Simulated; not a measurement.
Kinetic energies: the exact non-interacting value of the Kohn-Sham orbitals and orbital-free approximations, in hartree. Species: La3+ [Xe]; Fm82+ [Ar]; Li [He] 2s1; Og [Rn] 5f14 6d10 7s2 7p6. Calculated with a radial shooting solver on a logarithmic mesh with Libxc functionals: non-relativistic Kohn-Sham, exchange-only PBE, spin-polarised, spherical densities, point nucleus. Every spin shell is full or empty, so the densities are truly spherical. Functionals are evaluated on that one density, not self-consistently.

functional       La3+    Fm82+       Li       Og
exact         8219.01  22701.6  7.41138  46322.0
Thomas-Fermi   7796.7    21171   6.6442    44433
TF + vW         11071    31700   13.854    58818
TF + vW/5      8451.6    23277   8.0861    47310
LC94           8221.1    22507   7.4296    46335
revAPBEK       8238.4    22570   7.4902    46391
Perdew 92      8161.2    22343   7.4468    46034
Pearson        8143.2    22247   7.1027    45978
LKT            9716.4    27484   11.672    52692

Cost: 4 timed runs behind this took 0.12 to 0.53 s of wall time each, on one thread (processor not recorded).
